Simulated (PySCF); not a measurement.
Finite-field polarisability of Ar²⁺ (argon, charge +2)

[Ne] 3s2 3p4, high-spin 3P determinant. Calculation: PySCF 2.14, in x2c-TZVPPall with one added diffuse shell each of s, p, d type (6s6p4d1f, 51 functions); scalar relativity by spin-free X2C-1e. Frozen: [Ne]. Energy changes in a uniform field (μhartree):

```tsv
axis	F (au)	HF	MP2	CCSD	CCSD(T)
x	0.0064	-98.713	-96.981	-96.382	-96.288
x	0.0128	-394.870	-387.945	-385.547	-385.171
y	0.0065	-98.788	-98.229	-97.971	-97.968
y	0.013	-395.197	-392.966	-391.936	-391.924
```

By symmetry the remaining axis equals x.

Question: Derive α along x at CCSD(T) from the two fields.

Answer: With ΔE = −αF²/2 − γF⁴/24, α = −(16 ΔE(F) − ΔE(2F))/(6F²) = 4.701 bohr³.

Question: And the mean polarisability at each level?

Answer: The components xx, yy, zz at CCSD(T) are 4.701, 4.637, 4.701, the third axis being equal by symmetry to one of the two computed. Means: HF 4.772, MP2 4.707, CCSD 4.683, CCSD(T) 4.680 bohr³.
